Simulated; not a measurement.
Ra25+, configuration [Kr] 4d10 4f14 5s2 5p1.

All-electron calculation, Dirac Kohn-Sham, PBE, spin-unpolarised, spherical densities, finite nucleus; open shells fill j = l - 1/2 first; Fermi nuclear charge, rms radius 5.7211 fm. Program: a radial shooting solver on a logarithmic mesh with Libxc functionals.

Energy parts (eV):
part                       energy
total                  -674396.06
kinetic                 808101.73
electron-nucleus      -1683792.19
Hartree                 212650.27
exchange-correlation    -11355.87

Orbitals (lengths in bohr, moments of r in powers of bohr):
orbital  occ.  eigenvalue (eV)      <r^2>      <r>
1s1/2       2        -104557.7  0.0002965  0.01457
2s1/2       2        -19724.15   0.004397  0.06045
2p1/2       2        -19031.90   0.003054  0.04919
2p3/2       4        -15954.77   0.004223  0.05887
3s1/2       2        -5361.436    0.02838   0.1571
3p1/2       2        -5044.218    0.02558   0.1478
3p3/2       4        -4342.087    0.03175   0.1653
3d3/2       4        -3827.141    0.02394   0.1429
3d5/2       6        -3681.195    0.02560   0.1481
4s1/2       2        -1772.830     0.1318   0.3417
4p1/2       2        -1630.861     0.1319   0.3404
4p3/2       4        -1449.286     0.1593   0.3747
4d3/2       4        -1219.176     0.1592   0.3720
4d5/2       6        -1184.936     0.1678   0.3822
4f5/2       6        -883.3452     0.1605   0.3711
4f7/2       8        -874.5365     0.1645   0.3759
5s1/2       2        -798.4752     0.5064   0.6744
5p1/2       1        -740.1527     0.5352   0.6922
5p3/2       0        -687.0676     0.6185   0.7445

The highest occupied level is 5p1/2 at -740.15 eV. The density falls to 0.001 e/bohr^3 at r = 1.48 bohr. For comparison, the ionisation energy in NIST's Atomic Spectra Database is 770 eV (theoretical). In exact Kohn-Sham theory the highest level is minus the ionisation energy, but local and semilocal functionals leave it too shallow, through self-interaction and a potential that decays too fast; potentials with the right tail come closer.

Beside tabulated values, note that spin-unpolarised runs miss the spin-polarisation part of the exchange energy of open shells.

The run behind this took 0.19 s of wall time on one thread (processor not recorded).
